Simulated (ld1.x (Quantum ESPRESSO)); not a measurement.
## mendelevium: TM pseudisation with PBE, fully relativistic reference atom.

```json
{"Element": "mendelevium", "Generator": "ld1.x (Quantum ESPRESSO) 7.5", "Type": "norm-conserving Troullier–Martins (Kleinman–Bylander form)", "Functional": "PBE", "Relativity": "fully relativistic", "Frozen core": "[Rn]", "Valence charge": "15", "Reference configuration": "5f13 6d0 7s1.5 7p0.5", "Partial waves": "7s (bound): rc 2.70 bohr; 7p (bound): rc 4.20 bohr; 5f (bound): rc 0.85 bohr; 6d (bound, empty): rc 3.15 bohr", "Local potential": "the d channel", "Core correction": "none"}
```

Open shells are filled in proportion to 2j + 1 (rel_dist='average').

All-electron outer shells of the reference configuration (PBE, scalar-relativistic, ld1.x):

| shell | level (eV) | outermost node (bohr) | outermost maximum (bohr) |
| --- | --- | --- | --- |
| 6s | -63.08 | 0.65 | 1.12 |
| 6p | -26.31 | 0.75 | 1.38 |
| 5f | -6.43 | 0.36 | 0.81 |
| 7s | -4.73 | 1.47 | 3.11 |
| 7p | -1.26 | 1.96 | 4.94 |
| 6d | -1.04 | 0.89 | 2.36 |

(1) Estimate the cutoffs (Ry, on a coarse ladder) from which the occupation-weighted sum of valence levels, in a spherical-Bessel basis at the reference potential, stays within 10 and 1 mRy of its value at 400 Ry.

(2) What does a ghost test show?

(3) Which valence shell sets the plane-wave cutoff?

## Answers

(1) 300 Ry and over 300 Ry.

(2) Ghost state, extra bound levels that the all-electron valence spectrum of the same l lacks: s at -8.6 eV. A true bound ghost makes a file unfit for plane-wave use. The logarithmic derivative shows an extra or strongly shifted pseudo pole above the reference energy (p1/2 near 1.02 Ry, p3/2 near 0.04 Ry).

(3) 5f: its level needs 260 Ry to come within 1 mRy, against 12 Ry for 7s.

Its largest configuration-test error is +445 meV (5f13 6d0 7s0 7p1). 1 of 7 tests not solved or not reliable. Not counted: 5f12 6d1 7s2 7p0 (pseudo-atom not self-consistent, printed error -2122 eV).

Time and hardware: the calculation behind this took 4.9 s on one thread (processor not recorded).
